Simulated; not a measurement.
Reactions of C3H5BO (`CC#CBO`).

Isolated molecules relaxed with PBE0-D4/def2-TZVP; ΔE leaves out vibrations. CCSD(T)/CBS is the MP2 limit (def2-TZVPP, def2-QZVPP) plus CCSD(T) − MP2 in def2-TZVPP, frozen cores. This one scheme is used for every species. DFT in def2-TZVPP. For Ga, Se outer-core shells are correlated without core-valence functions, which leaves a few kJ/mol of doubt a bond. Scalar relativity is left out up to krypton. Each species was taken in one conformer, which may not be the lowest.

| reaction | CCSD/CBS(def2) (kcal/mol) | r2SCAN-D4 (kcal/mol) | PBE0-D4 (kcal/mol) | CCSD(T)/CBS(def2) (kcal/mol) |
| --- | --- | --- | --- | --- |
| `CC#CBO` + `C=C(N)S` → `C=C(N)SBO` + `C#CC` | -9.6 | -9.5 | -10.0 | -10.5 |
| `CC#CBO` + `OBF` → `OBOBF` + `C#CC` | -15.0 | -13.1 | -12.5 | -14.3 |
| `CC#CBO` + H₂S → `CC#CS` + `BO` | 23.4 | 23.0 | 21.9 | 23.1 |
| `CC#CBO` + H₂O → `CC#CO` + `BO` | 38.8 | 37.4 | 35.8 | 39.2 |
| `CC#CBO` + `C[O][Ga]([OH])[OH]` → `C[O][Ga]([OH])[O]C` + `C#CBO` | 20.3 | 21.7 | 22.1 | 20.3 |
| `CC#CBO` + `[F][Al]([F])[SeH]` → `C[Se][Al]([F])[F]` + `C#CBO` | 8.2 | 9.9 | 10.0 | 7.8 |
| `CC#CBO` + `CCC` → `CCCBO` + `C#CC` | 11.5 | 13.4 | 12.7 | 11.5 |

Largest T1 diagnostic: 0.015, for `C#CBO`.

Wall-clock times of runs on species here: PBE0-D4/def2-TZVP vibrational analysis (14 runs), 0.8 s to 2.1 min each. They ran on 2 to 4 threads of various AMD EPYC, Arm Neoverse and Intel Xeon processors (where recorded). Some shared hosts; development build.
